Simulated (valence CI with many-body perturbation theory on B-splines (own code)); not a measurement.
**Ladder of approximations for Sg92+**

Calculated by valence CI with perturbative core correlation (CI+MBPT): four valence electrons over a frozen Dirac-Fock core [Ne], radial functions for each j: 11 s, 11 p, 9 d, 7 f, 5 g, 2 h, 1 i, with the one-electron correlation potential Σ1 (screened to all orders), the two-electron term Σ2, the three-electron term Σ3, Breit, model QED; selected single and double excitations, second order for the rest (own B-spline code, finite nucleus).

The last digits are not significant, and no measured levels were compared; by estimate large intervals hold to a few tenths of a per cent, small ones and those within an open d or f shell to about a per cent.

Each rung adds one term. CI alone is the Dirac-Coulomb CI over the frozen core; QED comes last and gives the full result, which names the levels. Energies are above (3s^2 3p1/2^2) J=0 on the same rung, in eV.

Levels are named by their leading jj configuration (3d3/2^4 stands for four electrons in 3d with j = 3/2), which in mixed levels can hold well under half, so a name can repeat and another be missing. Letters in brackets count levels of one name in rising energy.

| Level | CI alone | Σ1 | Σ2 | Σ3 | Breit | QED | Full |
| --- | --- | --- | --- | --- | --- | --- | --- |
| (3s^2 3p1/2 3p3/2) J=1 | 2207.8 | +0.61 | +0.43 | -0.01 | -25.13 | +0.02 | 2183.8 |
| (3s^2 3p1/2 3p3/2) J=2 | 2222.1 | +0.61 | +0.39 | -0.03 | -26.77 | 0.00 | 2196.3 |
| (3s 3p1/2^2 3p3/2) J=2 | 2519.9 | +0.16 | +0.25 | +0.07 | -10.09 | -15.42 | 2494.9 |
| (3s 3p1/2^2 3p3/2) J=1 | 2552.9 | +0.18 | +0.06 | -0.01 | -13.68 | -12.15 | 2527.3 |
| (3s^2 3p1/2 3d3/2) J=2 | 2563.6 | +0.21 | +0.12 | -0.15 | -26.82 | -5.44 | 2531.5 |
| (3s^2 3p1/2 3d3/2) J=1 | 2648.5 | +0.20 | -0.82 | -0.24 | -19.92 | -8.78 | 2619.0 |
| (3s 3p1/2^2 3d3/2) J=1 | 2880.3 | -0.23 | -0.14 | -0.11 | -7.86 | -20.91 | 2851.0 |
| (3s 3p1/2^2 3d3/2) J=2 | 2894.6 | -0.23 | -0.17 | -0.15 | -9.25 | -20.90 | 2863.9 |
| (3s^2 3p1/2 3d5/2) J=2 | 3025.3 | +0.60 | -0.19 | -0.24 | -33.34 | -4.09 | 2988.1 |
| (3s^2 3p1/2 3d5/2) J=3 | 3032.4 | +0.61 | -0.09 | -0.27 | -36.10 | -4.02 | 2992.5 |
| (3s 3p1/2^2 3d5/2) J=3 | 3338.9 | +0.16 | -0.37 | -0.20 | -18.10 | -20.00 | 3300.4 |
| (3s 3p1/2^2 3d5/2) J=2 | 3361.8 | +0.16 | -0.40 | -0.27 | -16.79 | -20.01 | 3324.5 |
| (3s^2 3p3/2^2) J=2 | 4443.5 | +1.21 | +0.80 | -0.05 | -49.94 | -0.16 | 4395.4 |
| (3s^2 3p3/2^2) J=0 | 4473.7 | +1.21 | +0.74 | -0.08 | -47.92 | -0.18 | 4427.5 |
| (3s 3p1/2 3p3/2^2) J=2 [a] | 4706.6 | +0.77 | +0.90 | +0.06 | -34.49 | -15.19 | 4658.6 |
| (3s 3p1/2 3p3/2^2) J=3 | 4741.9 | +0.77 | +0.68 | +0.03 | -37.58 | -15.36 | 4690.4 |
| (3s 3p1/2 3p3/2^2) J=0 | 4747.9 | +0.78 | +0.84 | +0.01 | -35.34 | -13.18 | 4701.0 |
| (3s 3p1/2 3p3/2^2) J=2 [b] | 4771.2 | +0.78 | +0.47 | -0.03 | -41.53 | -11.22 | 4719.7 |
| (3s 3p1/2 3p3/2^2) J=1 [a] | 4775.7 | +0.78 | +0.49 | -0.03 | -39.41 | -11.94 | 4725.5 |

The middle columns are the shifts that each term adds.

Task: How does the ionisation energy move along the ladder, and which term matters most?

Result: CI alone 16635, + Σ1 16637, + Σ2 16637, + Σ3 16637, + Breit 16594, + QED 16590 eV. The largest step is Breit, -43 eV. NIST lists 16600 ± 400 eV (theoretical).

The run behind this needed 3.4 min on one thread of Arm Neoverse V1. The host was shared with other jobs.
